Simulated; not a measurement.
Reactions of `F[SiH](Cl)O[SiH3]`.

Program: an electronic-structure code. Geometries: PBE0-D4/def2-TZVP. ΔE: electronic, gas phase. CBS: MP2 limit from def2 TZ/QZ plus the TZ coupled-cluster correction, frozen cores. This one scheme is used for every species. Functionals use def2-TZVPP. Open shells (•) are unrestricted, without spin–orbit coupling. For Se outer-core shells are correlated without core-valence functions, which leaves a few kJ/mol of doubt a bond. Scalar relativity is left out up to krypton. Each species was taken in one conformer, which may not be the lowest.

| reaction | CCSD(T)/CBS(def2) (eV) |
| --- | --- |
| `F[SiH](Cl)O[SiH3]` + CH₃OH → `CO[SiH](F)O[SiH3]` + HCl | -0.14 |
| `F[SiH](Cl)O[SiH3]` + CH₃OH → `CO[SiH](Cl)O[SiH3]` + H–F | ? |
| `F[SiH](Cl)O[SiH3]` + H₂Se → `F[SiH]([SeH])O[SiH3]` + HCl | ? |
| `F[SiH](Cl)O[SiH3]` → `O[SiH2][SiH](F)Cl` | 1.57 |
| `F[SiH](Cl)O[SiH3]` → HCl + `F[Si]O[SiH3]` | 2.62 |
| `F[SiH](Cl)O[SiH3]` + `[CH3]`• → `F[Si](Cl)O[SiH3]`• + CH₄ | -0.41 |
| `F[SiH](Cl)O[SiH3]` + `BC(=C)O` → `B[SiH](Cl)O[SiH3]` + `C=C(O)F` | 2.78 |
| `F[SiH](Cl)O[SiH3]` + H₂S → `[SiH3]O[SiH](S)Cl` + H–F | 0.94 |
| `F[SiH](Cl)O[SiH3]` + `CC` → `CC[SiH](Cl)O[SiH3]` + H–F | ? |
| `F[SiH](Cl)O[SiH3]` + `C=CC(C)(C)C` → `C=C[SiH](F)O[SiH3]` + `CC(C)(C)Cl` | 1.19 |

Problem. Fill in the missing values. (Best estimate.)

Solution. Computed: `F[SiH](Cl)O[SiH3]` + CH₃OH → `CO[SiH](Cl)O[SiH3]` + H–F: +0.35 eV; `F[SiH](Cl)O[SiH3]` + H₂Se → `F[SiH]([SeH])O[SiH3]` + HCl: +0.45 eV; `F[SiH](Cl)O[SiH3]` + `CC` → `CC[SiH](Cl)O[SiH3]` + H–F: +1.53 eV.

Largest T1 diagnostic: 0.014, for `F[Si]O[SiH3]`.

Wall-clock times of runs on species here (2 to 18 atoms): PBE0-D4/def2-TZVPP single point (23 runs), 0.15 to 15 s each on 2 to 4 threads, plus one NVIDIA H100 GPU for 5 of the runs; PBE0-D4/def2-TZVP vibrational analysis (18 runs), 1.2 s to 6.5 min each on 2 to 4 threads, plus one NVIDIA H100 GPU for 2 of the runs. They ran on various AMD EPYC, Arm Neoverse and Intel Xeon processors (where recorded). Some hosts and some GPUs were shared, and the program was a development build.
